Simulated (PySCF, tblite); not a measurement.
Isomers of C6H15O2P, one GFN2-xTB conformer each. Single-point energies are computed at PBE0/pcSseg-1 (PySCF, gas phase, no added dispersion term), electronic only.

Question: Rank them by PBE0/pcSseg-1 energy, lowest first (kcal/mol).
A. `[CH3:1][CH2:2][C@@H:3]([CH3:4])[P@:5](=[O:6])([OH:7])[CH2:8][CH3:9]` with C1–C2–C3–C4 -60°, C2–C3–P5–O6 -79°, C3–P5–O7–H 128°, C3–P5–C8–C9 56°
B. `[CH3:1][CH2:2][CH2:3][P@@H:4](=[O:5])[CH2:6][CH2:7][CH2:8][OH:9]` with C1–C2–C3–P4 172°, C2–C3–P4–O5 -54°, C3–P4–C6–C7 45°, P4–C6–C7–C8 59°, C6–C7–C8–O9 -71°
C. `[CH3:1][CH2:2][P@:3](=[O:4])([CH2:5][OH:6])[CH:7]([CH3:8])[CH3:9]` with C1–C2–P3–O4 -174°, C2–P3–C5–O6 67°, P3–C5–O6–H 48°, C2–P3–C7–C8 -62°
D. `[CH3:1][O:2][CH2:3][P@:4]([CH3:5])(=[O:6])[CH:7]([CH3:8])[CH3:9]` with C1–O2–C3–P4 -69°, O2–C3–P4–C5 -157°, C3–P4–C7–C8 -173°
E. `[CH3:1][C:2]([CH3:3])([CH3:4])[P@@:5]([CH3:6])(=[O:7])[CH2:8][OH:9]` with C2–P5–C8–O9 -173°, P5–C8–O9–H 46°

Answer: A (0.0), E (23.2), C (25.4), B (32.1), D (34.0).

As drawn, the lowest has an O–H bond, which the highest lacks. Neighbours under 2.5 kcal/mol apart (CC(C)(C)[P@@](C)(=O)CO and CC[P@](=O)(CO)C(C)C; CCC[P@@H](=O)CCCO and COC[P@](C)(=O)C(C)C) can change places with a better method, another conformer or zero-point energy. GFN2-xTB itself gives, in the same order: 0.0, 25.9, 29.2, 31.3, 32.3. Both levels put the same isomer lowest; measured from each level's own lowest isomer, the values differ by up to 3.8 kcal/mol (CC[P@](=O)(CO)C(C)C: 29.2 against 25.4).

Which frontier levels, dipoles and rotational constants go with these structures?

```
                  SMILES  HOMO (eV, PBE0/pcSseg-1)  LUMO (eV)  dipole (D)       A, B, C (MHz)
CC[C@@H](C)[P@](=O)(O)CC                     -7.54       1.01        2.58   1663, 1145, 969.6
  CC(C)(C)[P@@](C)(=O)CO                     -7.33       0.95        3.80   1966, 1023, 978.2
     CC[P@](=O)(CO)C(C)C                     -7.26       0.95        3.67   1586, 1162, 887.3
       CCC[P@@H](=O)CCCO                     -7.09       0.84        5.43  1646, 892.8, 725.4
     COC[P@](C)(=O)C(C)C                     -6.85       1.06        2.77   1694, 1083, 936.3
```

What happens when harmonic zero-point energies from GFN2-xTB frequencies are added?

```tsv
SMILES	ZPE (kcal/mol)	electronic (kcal/mol)	with ZPE (kcal/mol)
CC[C@@H](C)[P@](=O)(O)CC	128.4	0.0	0.0
CC(C)(C)[P@@](C)(=O)CO	127.1	23.2	21.9
CC[P@](=O)(CO)C(C)C	127.7	25.4	24.7
CCC[P@@H](=O)CCCO	127.9	32.1	31.6
COC[P@](C)(=O)C(C)C	127.1	34.0	32.7
```

The zero-point energies span 1.3 kcal/mol. The order is unchanged.

Wall times with 24 atoms in the input, where recorded: PBE0/pcSseg-1 NMR shielding in PySCF (5 runs), 46 s to 3.3 min each. They ran on one thread of Intel Xeon 6975P-C (where recorded). Some hosts were shared with other jobs, which can slow a run.
